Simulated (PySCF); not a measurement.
Unrelated species, one level of theory. Computed with TDDFT PBE0/def2-SVPD, vertical, gas phase, core orbitals frozen in the response in PySCF. Geometries: PBE0-D3(BJ)/def2-SVP; one conformer of each isolated species. Triplets are in the Tamm–Dancoff approximation. 'Strongest' means the level of largest summed f among the lowest 10 singlets; it needn't be the same kind of state in each. Relativistic effects are left out although some hold elements past zinc. Ions are computed without counter-ions or solvent.

**Question.** Rank by computed HOMO–LUMO gap, lowest first.
A. `C[S][GeH2][Se][GeH3]`
B. `[O+]#CC(F)F`
C. `C=CCN1[SiH2]CC[SiH2]1`
D. `CCB(F)CC`

**Answer.** A (6.12 eV), C (6.66 eV), D (7.88 eV), B (8.54 eV).

```
               SMILES  gap (eV)  HOMO (eV)  f (strongest)  f (S1)  α (au)  first f ≥ 0.01 (nm)  S1 mainly
 C[S][GeH2][Se][GeH3]      6.12      -6.90           0.02   0.004   126.5                  249  H→L (78%)
C=CCN1[SiH2]CC[SiH2]1      6.66      -6.77           0.14   0.030   118.6                  226  H→L (97%)
             CCB(F)CC      7.88      -8.11           0.26   0.001    63.9                  157  H→L (97%)
          [O+]#CC(F)F      8.54     -18.03           0.07   0.001    24.1                  176  H→L (99%)
```

H and L stand for HOMO and LUMO.

- `C[S][GeH2][Se][GeH3]`: Löwdin shares by element: HOMO selenium 54%, sulfur 25%, germanium 11%; LUMO selenium 35%, germanium 27%, sulfur 19% (atoms not listed hold the other 19%).
- `C=CCN1[SiH2]CC[SiH2]1`: Löwdin shares by element: HOMO nitrogen 48%, silicon 16%, carbon 7% or more (atoms not listed hold the other 28%); LUMO carbon 59% or more, silicon 6% or more (atoms not listed hold the other 35%).
- `CCB(F)CC`: Löwdin shares by element: HOMO carbon 39% or more, boron 21%, fluorine 12% (atoms not listed hold the other 28%); LUMO boron 35%, carbon 19% or more, fluorine 13% (atoms not listed hold the other 33%).
- `[O+]#CC(F)F`: Löwdin shares by element: HOMO fluorine 58%, carbon 18% or more, hydrogen 14%; LUMO (one of a set within 0.03 eV) carbon 55%, oxygen 35%, fluorine 5% or more.

Run times: 4 timed runs behind this (TDDFT PBE0/def2-SVPD; inputs of 6 to 21 atoms) took 26 s to 8.4 min of wall time each, on one thread of Arm Neoverse N1 (where recorded). Some hosts were shared, so the times are rough.
